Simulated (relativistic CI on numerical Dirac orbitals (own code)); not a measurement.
**No3+: computed level list**

Calculated at this level of theory: Dirac-Coulomb-Breit CI, orbitals from a KLI potential per configuration, QED by a radiative potential, unscaled Slater integrals (own radial code, finite nucleus).

Configurations in the expansion (outside the closed core [Rn]): 5f¹³.

The lowest level is 5f¹³ ²F°7/2, with 100 % of that term; Hund's rules for 5f¹³ give ²F° with J = 7/2, in agreement.

```tsv
No.	Configuration	Term	J	E (cm⁻¹)	%	Landé g	Lifetime (s)
1	5f¹³	²F°	7/2	0.0	100	1.142	
2	5f¹³	²F°	5/2	18367.0	100	0.856	1.05e-02
```

Energies count from the lowest computed level; ° marks odd parity; lifetimes are radiative, by E1, M1, E2, M2 decay to levels of this space only.

The mean weight of the leading LS term, summed over parents, in these 2 levels is 100 %, and that of the leading jj configuration (from the same eigenvectors) 100 %.

One configuration and one scale for all Slater integrals: terms of lower spin can come out thousands of cm⁻¹ low, and their order can be wrong.

The calculation behind this took 0.16 s on one thread (processor not recorded).
